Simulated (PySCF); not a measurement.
**`InChI=1S/C5H5BF2NO/c7-6(8)5-3-4(9)1-2-10-5/h1-3H,9H2/q+1`, charge +1**

Cartesian coordinates in Å; atom numbers follow the order of the lines, from 1:
```xyz
15

N    -2.0472   -1.2213    0.6164
C    -1.0805   -0.3720    0.3187
C    -1.2694    1.0390    0.3616
C    -0.2275    1.8549    0.0470
O     0.9645    1.3954   -0.2971
C     1.2004    0.0766   -0.3566
B     2.6787   -0.3261   -0.7697
F     3.5702    0.5921   -0.9842
F     2.9507   -1.5981   -0.8767
C     0.2206   -0.8238   -0.0652
H    -1.8986   -2.2240    0.5833
H    -2.9687   -0.8996    0.8921
H    -2.2273    1.4812    0.6405
H    -0.2734    2.9459    0.0496
H     0.4541   -1.8889   -0.1279
```

Total charge +1.

Level of theory: PySCF, quadratic response CAM-B3LYP/aug-cc-pVDZ first hyperpolarisability, Taylor convention, gas phase. Geometry: PBE0-D3(BJ)/def2-SVP.

Question: Give the tensor of the second harmonic β(−2ω;ω,ω) at 1064 nm in the axes of these coordinates.

Answer: In au, Taylor convention; rows are the first index (the induced dipole):
```csv
,xx,yy,zz,xy,xz,yz
x,-34.3,-79.7,+7.7,-128.8,+20.2,+40.5
y,-122.0,+54.2,-10.3,-95.8,+38.4,+27.7
z,+20.2,+23.0,-10.7,+40.6,+7.8,-10.3
```
Norm of βᵢ = ⅓ Σⱼ (βᵢⱼⱼ + βⱼᵢⱼ + βⱼⱼᵢ): 147.5 au, hyper-Rayleigh value 100.7 au.

Timing: the PySCF run behind this (15 atoms in its input) needed 70 s of wall time on one thread of Arm Neoverse V2, with a peak memory of 1.2 GiB. The host was shared with other jobs, which can slow a run.
